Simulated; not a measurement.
Basis-set series for CH6AlB2F. Charge 0, multiplicity 1. The bonds changed during the relaxation, so this is another structure than the one it started from. Geometry: relaxed with PBE0-D4/def2-TZVP. It is one conformer, not always the lowest.

```xyz
11

B    -1.306    0.377   -0.639
B    -0.284    0.593    0.482
C     0.782    0.749    1.557
Al    0.063   -1.040   -1.397
F     0.630   -2.237   -0.390
H    -1.968   -0.653   -0.604
H    -1.490    1.151   -1.536
H     1.651    1.290    1.166
H     0.420    1.268    2.447
H     1.140   -0.246    1.849
H     0.361   -1.253   -2.935
```

| functional | basis | functions | energy (Eh) | HOMO (eV) | LUMO (eV) |
| --- | --- | --- | --- | --- | --- |
| PBE0-D4 | def2-TZVPP | 250 | -433.47728 | -6.81 | -1.62 |
| PBE0-D4 | def2-QZVPP | 478 | -433.49652 | -6.82 | -1.63 |
| ωB97M-V | def2-TZVPP | 250 | -433.70731 | -8.81 | 0.39 |
| ωB97M-V | def2-QZVPP | 478 | -433.72545 | -8.82 | 0.34 |

Question: Give the rows for def2-SVP. (Best estimate.)

Answer: Computed: 
| functional | basis | functions | energy (Eh) | HOMO (eV) | LUMO (eV) |
| --- | --- | --- | --- | --- | --- |
| PBE0-D4 | def2-SVP | 104 | -433.16578 | -6.77 | -1.57 |
| ωB97M-V | def2-SVP | 104 | -433.38631 | -8.73 | 0.50 |

Positive LUMOs are unbound and depend on the basis.

Wall-clock times of runs on this molecule (11 atoms): PBE0-D4/def2-SVP single point, 0.95 s; wB97M-V/def2-SVP single point, 4.4 s; PBE0-D4/def2-QZVPP single point, 7.5 s; wB97M-V/def2-TZVPP single point, 11 s; wB97M-V/def2-QZVPP single point, 19 s; PBE0-D4/def2-TZVP vibrational analysis, 2.3 min. They ran on 4 threads (processor not recorded). The program was a development build.
